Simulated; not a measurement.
Effect of the nuclear size on the californium ion Cf+, [Rn] 5f10 7s1. Calculated with a radial shooting solver on a logarithmic mesh with Libxc functionals: Dirac Kohn-Sham, exchange-only LDA, spin-unpolarised, spherical densities, finite nucleus; open shells are shared between the two j in proportion to 2j + 1; Fermi nuclear charge, rms radius 5.84 fm. The rms radius is varied about that value; shifts are against it.

rms radius (fm) = 5.1598: total energy shift (eV) -143; density at nucleus (e/bohr^3) 1.11e+07; 1s1/2 shift (meV) -54400; 2s1/2 shift (meV) -9800; 6s1/2 shift (meV) -33.6; 6p1/2 shift (meV) -1.27; 7s1/2 shift (meV) -2.86; 5f7/2 shift (meV) 3.24; 7p1/2 (empty) shift (meV) 0.422
rms radius (fm) = 5.3526: total energy shift (eV) -104; density at nucleus (e/bohr^3) 1.084e+07; 1s1/2 shift (meV) -39300; 2s1/2 shift (meV) -7080; 6s1/2 shift (meV) -24.3; 6p1/2 shift (meV) -0.918; 7s1/2 shift (meV) -2.07; 5f7/2 shift (meV) 2.34; 7p1/2 (empty) shift (meV) 0.304
rms radius (fm) = 5.8435: total energy shift (eV) 0; density at nucleus (e/bohr^3) 1.023e+07; 1s1/2 shift (meV) 0.000; 2s1/2 shift (meV) 0.000; 6s1/2 shift (meV) 0.000; 6p1/2 shift (meV) 0.000; 7s1/2 shift (meV) 0.000; 5f7/2 shift (meV) 0.000; 7p1/2 (empty) shift (meV) 0.000
rms radius (fm) = 6.1649: total energy shift (eV) 69.5; density at nucleus (e/bohr^3) 9.876e+06; 1s1/2 shift (meV) 26400; 2s1/2 shift (meV) 4750; 6s1/2 shift (meV) 16.3; 6p1/2 shift (meV) 0.620; 7s1/2 shift (meV) 1.38; 5f7/2 shift (meV) -1.57; 7p1/2 (empty) shift (meV) -0.204
rms radius (fm) = 6.5564: total energy shift (eV) 156; density at nucleus (e/bohr^3) 9.482e+06; 1s1/2 shift (meV) 59100; 2s1/2 shift (meV) 10600; 6s1/2 shift (meV) 36.5; 6p1/2 shift (meV) 1.40; 7s1/2 shift (meV) 3.10; 5f7/2 shift (meV) -3.53; 7p1/2 (empty) shift (meV) -0.457

Slopes of the eigenvalues against <r^2> in GHz/fm^2, as finite differences over the two radii next to the reference (eigenvalue slopes, not the field-shift constants of lines): 1s1/2 1700000, 2s1/2 306000, 6s1/2 1050, 6p1/2 39.7, 7s1/2 89.2, 5f7/2 -101, 7p1/2 (empty) -13.1.

Timing: 5 timed runs behind this needed 0.17 to 0.19 s of wall time each (median 0.18 s), on one thread (processor not recorded).
